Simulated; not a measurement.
The numbers below are computed, except where a source is named.
Fr2+, 85 electrons, occupied as [Hg] 6p5.

Level of theory: Dirac Kohn-Sham, B86b exchange with PBE correlation, spin-unpolarised, spherical densities, finite nucleus; open shells are shared between the two j in proportion to 2j + 1; Fermi nuclear charge, rms radius 5.6951 fm (a radial shooting solver on a logarithmic mesh with Libxc functionals).

Energy parts (hartree):
part                       energy
total                 -24319.0149
kinetic                28951.5670
electron-nucleus      -62006.6466
Hartree                 9170.0437
exchange-correlation    -433.9789

Orbitals (lengths in bohr, moments of r in powers of bohr; <r^-3> diverges for s and p1/2; r(max) is where P^2 peaks; r(90%) holds 90 % of the orbital's charge):
orbital     occ.  eigenvalue (hartree)  <r^-3>    r(max)   <1/r>  r(90%)
1s1/2          2             -3716.265       -  0.008953   111.3  0.0273
2s1/2          2             -679.7053       -   0.05277   27.82  0.0969
2p1/2          2             -654.6587       -   0.03815   27.79  0.0843
2p3/2          4             -547.7476   28880   0.04646   21.37  0.0969
3s1/2          2             -168.0845       -    0.1486   10.17   0.236
3p1/2          2             -156.6200       -    0.1380   10.09   0.227
3p3/2          4             -132.3616    6992    0.1546   8.399   0.251
3d3/2          4             -113.6721    1236    0.1195   8.300   0.226
3d5/2          6             -108.6167   980.7    0.1239   7.941   0.233
4s1/2          2             -41.10883       -    0.3322   4.345   0.502
4p1/2          2             -36.01683       -    0.3287   4.237   0.507
4p3/2          4             -29.88095    1782    0.3617   3.655   0.557
4d3/2          4             -21.62257   291.0    0.3509   3.467   0.572
4d5/2          6             -20.48076   225.1    0.3606   3.341   0.587
4f5/2          6              -9.68696   52.91    0.3122   3.044   0.618
4f7/2          8              -9.40694   49.85    0.3165   2.996   0.626
5s1/2          2              -8.70025       -    0.7052   1.873    1.06
5p1/2          2              -6.82846       -    0.7313   1.758    1.13
5p3/2          4              -5.51417   378.8    0.8043   1.546    1.25
5d3/2          4              -2.80604   47.57    0.8930   1.302    1.49
5d5/2          6              -2.62309   36.19    0.9188   1.256    1.54
6s1/2          2              -1.60327       -     1.574  0.7535    2.48
6p1/2    1.66667              -1.12116       -     1.756  0.6533    2.86
6p3/2    3.33333              -0.93570   52.10     1.963  0.5743    3.21

The highest occupied level is 6p3/2 at -25.462 eV. The density falls to 0.001 e/bohr^3 at r = 3.98 bohr. The electron density at the nucleus is 4.088e+06 e/bohr^3. Summed over all electrons, <r^2> = 56.99 bohr^2, which gives a Langevin (diamagnetic) susceptibility term of -45.1 x 10^-6 cm^3/mol.

Run time: the run behind this needed 0.24 s of wall time on one thread (processor not recorded).
